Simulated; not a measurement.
CH₅BrSSi, closed shell: at a first-order saddle point.

The input file, in.yaml:

```yaml
crystal:
  periodic: [false, false, false]
  atoms:
    - {symbol: Si, position_ang: [-0.596523, 0.466019, -0.205432]}
    - {symbol: Br, position_ang: [0.969611, -0.843098, -2.240706]}
    - {symbol: S, position_ang: [-2.199567, -0.565034, -0.717906]}
    - {symbol: H, position_ang: [-0.476607, -1.061053, -1.952429]}
    - {symbol: H, position_ang: [-0.304247, 1.810882, -0.763372]}
    - {symbol: C, position_ang: [0.496424, 0.095797, 1.239747]}
    - {symbol: H, position_ang: [1.506980, 0.476607, 1.080519]}
    - {symbol: H, position_ang: [0.526459, -0.975708, 1.439053]}
    - {symbol: H, position_ang: [0.077369, 0.595586, 2.120525]}
basis:
  gaussian: {orbitals: 6-31G}
hamiltonian: {xc: {name: B3LYP}, dispersion: d4}
```

Run by:

```bash
dft run in.yaml --threads 8 --pin off --events-out ev --progress --plain --max-ram 19148MiB
```

What the program printed:

```
Functional definition: B3LYP
  name "B3LYP"
  cite "Stephens, Devlin, Chabalowski & Frisch, J. Phys. Chem. 98, 11623 (1994) doi:10.1021/j100096a001"
  cite "Becke, Phys. Rev. A 38, 3098 (1988) doi:10.1103/PhysRevA.38.3098"
  cite "Lee, Yang & Parr, Phys. Rev. B 37, 785 (1988) doi:10.1103/PhysRevB.37.785"
  cite "Vosko, Wilk & Nusair, Can. J. Phys. 58, 1200 (1980) doi:10.1139/p80-159"
  parameter a0 = 0.2
  parameter ax = 0.72
  parameter ac = 0.81
  exchange = (1 - a0 - ax)*slater_x + ax*b88_x + a0*exact_x
  correlation = (1 - ac)*vwn_rpa_c + ac*lyp_c
826 factors; integrals over basis functions are off by at most 4.6e-4 eV
mean field evaluation 1: about -89861.4778 eV, gradient 4.4e1 eV
mean field evaluation 2: about -89856.5214 eV, gradient 5.7e1 eV
mean field evaluation 4: about -89866.6630 eV, gradient 3.1e0 eV
mean field evaluation 8: about -89866.7873 eV, gradient 1.7e-1 eV
mean field evaluation 16: about -89866.7874 eV, gradient 8.0e-5 eV
mean field -89866.78743923 eV, -3302.5435244954 hartree, gradient 8.0e-5 eV, S^2 0.000000; 0 other end points of the search recorded, 0 dependent functions left out
reference -89866.78768319 eV, -3302.5435334606 hartree; 38, 38 occupied and 36, 36 virtual orbitals, 826 factors
Total energy: -89867.20659584 eV, -3302.5589282167 hartree
```

The run took about 0.65 s on 8 CPU threads of an Arm Neoverse V1 (shared host).
